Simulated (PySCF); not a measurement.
Electronic structure of U⁶²⁺ (uranium, charge +62) at the UHF level

Configuration: [Ar] 3d10 4s2, closed-shell 1S. Calculation: PySCF 2.14, in an uncontracted even-tempered set (18 s from 10 bohr⁻², ratio 2.5; 14 p from 13 bohr⁻², ratio 2.5; 7 d from 23 bohr⁻², ratio 2.5; 4 f from 58 bohr⁻², ratio 2.7; 4 g from 87 bohr⁻², ratio 2.7); scalar relativity by spin-free X2C-1e.

| Item | Value |
| --- | --- |
| Total energy | -24675.574028 hartree |
| One-electron energy | -28256.4369 hartree |
| Hartree (Coulomb) energy | 3912.6341 hartree |
| Exchange energy | -331.7713 hartree |
| ⟨S²⟩ | 0.0000 |
| ⟨L²⟩ | 0.000 |
| Sum of ⟨r⟩ | 3.544 bohr |
| Sum of ⟨r²⟩ | 0.6290 bohr² |

```
shell  electrons  mean orbital energy (eV)  rms radius, mean of both spins (bohr)
   1s          2                 -120181.7                                 0.0153
   2s          2                  -25714.2                                 0.0617
   2p          6                  -22163.1                                 0.0582
   3s          2                   -9202.2                                  0.155
   3p          6                   -8182.7                                  0.159
   3d         10                   -7273.3                                  0.144
   4s          2                   -4506.1                                  0.311
```

Spin-orbit coupling, which splits the p, d and f shells strongly at this Z, is absent.

Densities and radii are taken from the X2C orbitals without a picture-change correction, which distorts them close to the nucleus.

Spin-orbit constants ζ (cm⁻¹) from the X2C one-electron operator on these orbitals: bare nucleus, nucleus screened by l(l+1)(2l+1)/3 electrons, and screened by the Breit-Pauli mean field of the electrons.

| shell | bare | screened nucleus | mean field |
| --- | --- | --- | --- |
| 2p | 18290000 | 17900000 | 17780000 |
| 3p | 4464000 | 4367000 | 4342000 |
| 3d | 677600 | 604000 | 593500 |
